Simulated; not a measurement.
The structure below was handed to an optimiser as a first guess. C2H11NSi2 (intended: SMILES C[SiH2][SiH2]CN), positions of C1 and Si2 exchanged.

```xyz
16

C     -1.1062    -0.0312    -0.7292
Si    -2.8039     0.5018    -0.1675
Si     0.2825    -0.0361     1.0201
C      1.9854    -0.5984     0.4847
N      2.5654     0.3691    -0.4387
H     -3.4957     0.5047    -1.0346
H     -3.1772    -0.2049     0.6018
H     -2.7466     1.5222     0.2640
H     -0.6088     0.9062    -1.7467
H     -1.1786    -1.3847    -1.2985
H      0.3653     1.3183     1.5862
H     -0.2357    -0.9606     2.0389
H      2.6250    -0.6794     1.3892
H      1.9114    -1.5977     0.0030
H      3.5540     0.0807    -0.6196
H      2.0638     0.2899    -1.3531
```
Charge 0, spin multiplicity 1.

Problem. Describe the outcome of relaxing it with PBE/def2-TZVP, restricted as run.

Solution. After 17 energy evaluations the energy has fallen by 236.1 kcal/mol and it settles into the isomer that the exchange created, SMILES NC[SiH2]C[SiH3]; bond lengths and angles adjust, but no atom migrates. Against the start: Newly counted as bonds: C1–H9 (1.47 → 1.10 Å), C1–H10 (1.47 → 1.10 Å). The end point (C1): minimum.

Final geometry:
```xyz
16

C     -0.9173     0.0258    -0.5921
Si    -2.7081     0.4683    -0.2072
Si     0.2149    -0.0484     0.9175
C      1.9743    -0.5896     0.4500
N      2.5137     0.2662    -0.6199
H     -3.5245     0.5558    -1.4601
H     -3.3226    -0.5710     0.6770
H     -2.7833     1.7892     0.4916
H     -0.5207     0.7770    -1.2957
H     -0.9046    -0.9488    -1.1086
H      0.2537     1.3009     1.5644
H     -0.3370    -1.0343     1.9053
H      2.5926    -0.4531     1.3531
H      1.9843    -1.6785     0.2323
H      3.4873     0.0261    -0.8195
H      1.9973     0.1142    -1.4882
```

Another start of this set ends 1.89 kcal/mol lower at this level (the intended structure, SMILES C[SiH2][SiH2]CN; C1). Bonds are judged by distance (1.2 times the sum of covalent radii, 1.32 for bridging hydrogen, 1.5 where pieces are held stiffly; atoms across a flat four-ring of two O, N, S or halogen bridges, and doubly bridged s-block atoms, are not joined).
